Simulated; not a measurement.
# Nudged elastic band run: C2H3Zn, charge +1

The input (input.yaml):

```yaml
crystal:
  periodic: [false, false, false]
  atoms:
    - { symbol: C, position_ang: [-0.755563, -0.529618, -0.644066] }
    - { symbol: C, position_ang: [0.302457, -0.072365, -1.079845] }
    - { symbol: Zn, position_ang: [0.297467, 0.395085, 1.132661] }
    - { symbol: H, position_ang: [-1.7158, -0.967809, -0.361158] }
    - { symbol: H, position_ang: [1.208928, 0.294963, -1.567285] }
    - { symbol: H, position_ang: [0.662522, 0.879743, 2.519703] }
total_charge: 1
basis:
  gaussian: { orbitals: def2-SVPD }
hamiltonian:
  xc: pbe
  dispersion: d4
neb:
  order_check: false
  images: 7
  f_tol: 0.05
  max_iterations: 60
  final_atoms:
    - { symbol: C, position_ang: [-0.81821388, -0.64581629, -1.03893859] }
    - { symbol: C, position_ang: [-0.15595961, -0.10696521, -0.12210375] }
    - { symbol: Zn, position_ang: [0.69663326, 0.68407371, 1.51616954] }
    - { symbol: H, position_ang: [-1.37811782, -1.11053534, -1.85717139] }
    - { symbol: H, position_ang: [0.35973067, -0.08420713, -1.2756056] }
    - { symbol: H, position_ang: [1.29593839, 1.26344925, 2.77765979] }
  initial_path:
    images:
      - { positions_ang: [[-0.755563, -0.529618, -0.644066], [0.302457, -0.072365, -1.079845], [0.297467, 0.395085, 1.132661], [-1.7158, -0.967809, -0.361158], [1.208928, 0.294963, -1.567285], [0.662522, 0.879743, 2.519703]] }
      - { positions_ang: [[-0.65512188, -0.4777487, -0.64683165], [0.4091538, -0.00630877, -1.02345222], [0.31187176, 0.41558377, 1.18979053], [-1.61181849, -0.93105116, -0.44263489], [0.93334397, 0.13237965, -1.66172054], [0.61258184, 0.86714423, 2.58485878]] }
      - { positions_ang: [[-0.55468076, -0.42587941, -0.64959731], [0.51585061, 0.05974745, -0.96705944], [0.32627652, 0.43608253, 1.24692006], [-1.50783698, -0.89429332, -0.52411178], [0.65775993, -0.03020371, -1.75615608], [0.56264168, 0.85454545, 2.65001455]] }
      - { positions_ang: [[-0.45423964, -0.37401011, -0.65236296], [0.62254741, 0.12580368, -0.91066666], [0.34068128, 0.4565813, 1.3040496], [-1.40385547, -0.85753549, -0.60558868], [0.3821759, -0.19278706, -1.85059162], [0.51270151, 0.84194668, 2.71517033]] }
      - { positions_ang: [[-0.35379852, -0.32214082, -0.65512862], [0.72924422, 0.19185991, -0.85427388], [0.35508604, 0.47708007, 1.36117913], [-1.29987396, -0.82077765, -0.68706557], [0.10659186, -0.35537041, -1.94502717], [0.46276135, 0.8293479, 2.7803261]] }
      - { positions_ang: [[-0.46990236, -0.40305968, -0.75108111], [0.50794326, 0.11715363, -0.67123135], [0.44047285, 0.52882848, 1.39992673], [-1.31943492, -0.89321707, -0.97959202], [0.16987657, -0.28757959, -1.77767177], [0.67105561, 0.93787324, 2.77965953]] }
      - { positions_ang: [[-0.5860062, -0.48397855, -0.8470336], [0.2866423, 0.04244735, -0.48818882], [0.52585965, 0.58057689, 1.43867434], [-1.33899589, -0.96565649, -1.27211848], [0.23316127, -0.21978877, -1.61031638], [0.87934987, 1.04639858, 2.77899295]] }
      - { positions_ang: [[-0.70211004, -0.56489742, -0.9429861], [0.06534135, -0.03225893, -0.30514628], [0.61124645, 0.6323253, 1.47742194], [-1.35855686, -1.03809591, -1.56464494], [0.29644597, -0.15199795, -1.44296099], [1.08764413, 1.15492392, 2.77832637]] }
      - { positions_ang: [[-0.81821388, -0.64581629, -1.03893859], [-0.15595961, -0.10696521, -0.12210375], [0.69663326, 0.68407371, 1.51616954], [-1.37811782, -1.11053534, -1.85717139], [0.35973067, -0.08420713, -1.2756056], [1.29593839, 1.26344925, 2.77765979]] }
```

Run as:

```bash
$ dft run input.yaml --threads 2 --pin off --max-ram 3072MiB --backend cpu --events-out ev --progress --plain --runs-dir out
```

Output, in part (warnings, iteration lines, the closing report on the highest movable image, with atoms numbered from 0; the dipole of an ion depends on the origin):

```
NEB end point (image 0): max|allowed force component| = 1.266e-2 eV/Å (the criterion of neb.relax_end_points is 1.000e-2)
NEB end point (image 8): max|allowed force component| = 1.916e-3 eV/Å (the criterion of neb.relax_end_points is 1.000e-2)
NEB iter   1: max|band force component| = 2.381e1 eV/Å  barrier→ = 4.1325 eV  barrier← = 3.3807 eV  Δτ_max = 0.1969 Å  (272 SCF iters)
NEB iter   2: max|band force component| = 2.094e0 eV/Å  barrier→ = 2.3198 eV  barrier← = 1.5680 eV  Δτ_max = 0.1983 Å  (246 SCF iters)
NEB iter   3: max|band force component| = 2.152e0 eV/Å  barrier→ = 1.8451 eV  barrier← = 1.0933 eV  Δτ_max = 0.2000 Å  (240 SCF iters)
NEB iter   4: max|band force component| = 1.468e0 eV/Å  barrier→ = 1.5329 eV  barrier← = 0.7811 eV  Δτ_max = 0.2000 Å  (242 SCF iters)
NEB iter   5: max|band force component| = 1.330e0 eV/Å  barrier→ = 1.3348 eV  barrier← = 0.5830 eV  Δτ_max = 0.1984 Å  (237 SCF iters)
NEB iter   6: max|band force component| = 3.020e0 eV/Å  barrier→ = 1.2061 eV  barrier← = 0.4543 eV  Δτ_max = 0.1013 Å  (226 SCF iters)
NEB iter   7: max|band force component| = 1.411e0 eV/Å  barrier→ = 1.0293 eV  barrier← = 0.2775 eV  Δτ_max = 0.2000 Å  (233 SCF iters)
NEB iter   8: max|band force component| = 9.647e-1 eV/Å  barrier→ = 0.8642 eV  barrier← = 0.1124 eV  Δτ_max = 0.2000 Å  (242 SCF iters)
NEB iter   9: max|band force component| = 7.237e-1 eV/Å  barrier→ = 0.7782 eV  barrier← = 0.0264 eV  Δτ_max = 0.2000 Å  (241 SCF iters)
NEB iter  10: max|band force component| = 1.698e0 eV/Å  barrier→ = 0.7838 eV  barrier← = 0.0320 eV  Δτ_max = 0.1004 Å  (240 SCF iters)
NEB iter  11: max|band force component| = 6.520e-1 eV/Å  barrier→ = 0.7745 eV  barrier← = 0.0227 eV  Δτ_max = 0.0985 Å  (230 SCF iters)
NEB iter  12: max|band force component| = 7.087e-1 eV/Å  barrier→ = 0.7644 eV  barrier← = 0.0126 eV  Δτ_max = 0.0507 Å  (224 SCF iters)
NEB iter  13: max|band force component| = 3.934e-1 eV/Å  barrier→ = 0.7548 eV  barrier← = 0.0030 eV  CI = image 7  Δτ_max = 0.0504 Å  (210 SCF iters)
NEB iter  14: max|band force component| = 2.341e-1 eV/Å  barrier→ = 0.7602 eV  barrier← = 0.0084 eV  CI = image 7  Δτ_max = 0.0502 Å  (212 SCF iters)
NEB iter  15: max|band force component| = 2.036e-1 eV/Å  barrier→ = 0.7618 eV  barrier← = 0.0101 eV  CI = image 7  Δτ_max = 0.0249 Å  (207 SCF iters)
NEB iter  16: max|band force component| = 1.031e-1 eV/Å  barrier→ = 0.7623 eV  barrier← = 0.0105 eV  CI = image 7  Δτ_max = 0.0229 Å  (211 SCF iters)
NEB iter  17: max|band force component| = 3.388e-2 eV/Å  barrier→ = 0.7625 eV  barrier← = 0.0107 eV  CI = image 7  Δτ_max = 0.0000 Å  (432 SCF iters)
Total energy: -50513.39162964 eV, -1856.3329031828 hartree
Atom 0 at    -0.849130    -0.647519    -1.024231 Å, force    -0.037707    -0.019474     0.025603 eV/Å
Atom 1 at    -0.075234    -0.084169    -0.215223 Å, force     0.022351     0.004749    -0.042138 eV/Å
Atom 2 at     0.679863     0.669831     1.485052 Å, force     0.001966     0.001093     0.007307 eV/Å
Atom 3 at    -1.468150    -1.127877    -1.789553 Å, force     0.008554     0.006067    -0.009045 eV/Å
Atom 4 at     0.509154    -0.029524    -1.251803 Å, force     0.007372     0.008966     0.023859 eV/Å
Atom 5 at     1.203508     1.219257     2.795768 Å, force    -0.002536    -0.001401    -0.005587 eV/Å
Dipole moment:    -0.422487    -0.453877    -1.092546 e Å
```

The forces met the threshold. A vibrational analysis at the climbing image gives one clearly imaginary mode, 438i cm⁻¹: a first-order saddle point. The orbitals stay closed-shell, which can raise the energy where a bond breaks towards radicals; this wasn't checked here.

Final band (atoms are numbered from 1 in the order of the input):

| image | path coordinate (Å) | energy (eV) | C1–Zn3 (Å) |
| --- | --- | --- | --- |
| 0 | 0.00 | 0.00 | 2.26 |
| 1 | 0.36 | 0.02 | 2.41 |
| 2 | 0.71 | 0.09 | 2.60 |
| 3 | 1.07 | 0.17 | 2.80 |
| 4 | 1.42 | 0.29 | 2.98 |
| 5 | 1.78 | 0.45 | 3.11 |
| 6 | 2.13 | 0.65 | 3.18 |
| 7 | 2.49 | 0.76 | 3.22 |
| 8 | 2.75 | 0.75 | 3.25 |

Time of the run: 110 s on 2 threads of AMD EPYC 7R13 Processor (Zen 3) (shared host), peak memory 0.14 GiB.
